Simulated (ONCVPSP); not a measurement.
uranium: excitation energies, all-electron against ONCV

```
Element                 : U
Generator               : ONCVPSP 4.0.1
Type                    : optimised norm-conserving Vanderbilt (ONCV)
Functional              : PBE
Relativity              : scalar-relativistic
Frozen core             : [Xe] 4f14 5d10
Valence charge          : 14
Reference configuration : 5f3 6s2 6p6 6d1 7s2
Partial waves           : 6s+7s: rc 2.55 bohr, ncon 4, nbas 8, qcut 3.6 1/bohr, 2 projectors; 6p: rc 2.80 bohr, ncon 4, nbas 7, qcut 4 1/bohr, 1 projector; 6d: rc 3.35 bohr, ncon 5, nbas 10, qcut 4.1 1/bohr, 1 projector; 5f: rc 1.85 bohr, ncon 3, nbas 7, qcut 8.3 1/bohr, 2 projectors, debl 1.3 Ha
Local potential         : polynomial inside 1.35 bohr (lpopt 5, dvloc0 0 Ha)
Core correction         : Teter function fitted to the true core (icmod 2), fcfact 0.2
```

Energies are relative to the spin-unpolarised reference configuration 5f3 6s2 6p6 6d1 7s2; without spin polarisation the order of configurations can differ from experiment. Not all tests gave a result: 1 of 4 tests not solved or not reliable.

| valence configuration | charge | ΔE all-electron (eV) | error AE − PS (meV) |
| --- | --- | --- | --- |
| 5f3 6s2 6p6 6d1 7s1 | +1 | 6.706 | -8.0 |
| 5f3 6s2 6p6 6d1 7s0 | +2 | 18.755 | -35 |
| 5f3 6s2 6p6 6d2 7s1 | 0 | 1.974 | -28 |

Note: ghosts flagged at negative energy: s at -72.6 eV, p at -32.4 eV; no localised positive-energy state flagged. A true bound ghost makes a file unfit for plane-wave use.

The ONCVPSP run behind this took 6.5 s of wall time on one thread (processor not recorded).
